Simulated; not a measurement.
Consider the homolysis of the N–Si bond: `BN(C)[SiH3]` → `B[N]C`• + `[SiH3]`•.

Program: an electronic-structure code. Geometries: PBE0-D4/def2-TZVP. ΔE: electronic, gas phase. CCSD(T)/CBS adds triple-zeta CCSD(T) − MP2 to the extrapolated MP2 energy (def2 sets, frozen cores). This one scheme is used for every species. DFT in def2-TZVPP. Open shells (•) are unrestricted, without spin–orbit coupling.

`BN(C)[SiH3]`:

Z-matrix (Å, degrees):
```
C
N 1 1.458
H 1 1.090 2 109.8
H 1 1.095 2 111.1 3 120.0
H 1 1.095 2 111.1 3 -120.0
Si 2 1.751 1 115.8 3 -180.0
B 2 1.396 1 121.9 3 0.1
H 6 1.488 2 109.3 1 -58.8
H 6 1.488 2 109.3 1 58.7
H 6 1.479 2 109.3 1 180.0
H 7 1.197 2 119.3 1 180.0
H 7 1.200 2 119.3 1 -0.0
```

`B[N]C`•:

Z-matrix (Å, degrees):
```
C
N 1 1.390
H 1 1.096 2 112.2
H 1 1.102 2 109.0 3 -118.3
H 1 1.096 2 112.2 3 123.4
B 2 1.332 1 164.6 3 118.0
H 6 1.203 2 121.1 1 -179.8
H 6 1.210 2 118.7 1 0.3
```

`[SiH3]`•:

```xyz
4

Si   -0.255    0.117    0.188
H     0.410   -0.967    0.957
H     0.676    1.248   -0.064
H    -0.832   -0.398   -1.081
```

CCSD(T)/CBS gives +450.3 kJ/mol.

**Question.** Another level gave +396.5 kJ/mol. Which?
A. CAM-B3LYP/def2-TZVPP
B. PBE-D4/def2-TZVPP
C. PBE/def2-TZVPP
D. CCSD(T)/def2-TZVPP

**Answer.** B. PBE-D4 396.5, CCSD(T)/def2-TZVPP 437.8, PBE 386.1, CAM-B3LYP 412.0 kJ/mol.

Largest T1 diagnostic among the species: 0.024.

From r2SCAN to r2SCAN0 (25 % exact exchange), in def2-TZVPP and without D4, ΔE moves by +9.1 kJ/mol. In def2-TZVPP, CCSD(T) changes the Hartree–Fock value by +100.0 kJ/mol (the triples alone add +7.0 kJ/mol) and MP2 changes it by +135.8 kJ/mol; breaking electron pairs costs correlation energy, which Hartree–Fock lacks.

CCSD(T)/CBS has its own doubt, a few kJ/mol and more with outer-core shells, so smaller differences from it don't rank the levels.

Wall times of runs on species here (4 to 12 atoms): PBE-D4/def2-TZVPP single point (3 runs), 0.6 to 4.5 s each; PBE0-D4/def2-TZVPP single point (3 runs), 0.6 to 4.9 s each; PBE0-D4/def2-TZVP relaxation (3 runs), 2 to 52 s each; CCSD(T)/def2-TZVPP single point (3 runs), 2.5 s to 11 min each; PBE0-D4/def2-TZVP vibrational analysis (3 runs), 19 s to 3.8 min each. They ran on 2 threads of AMD EPYC 7R13 (where recorded). Some hosts were shared with other jobs. The program was a development build.
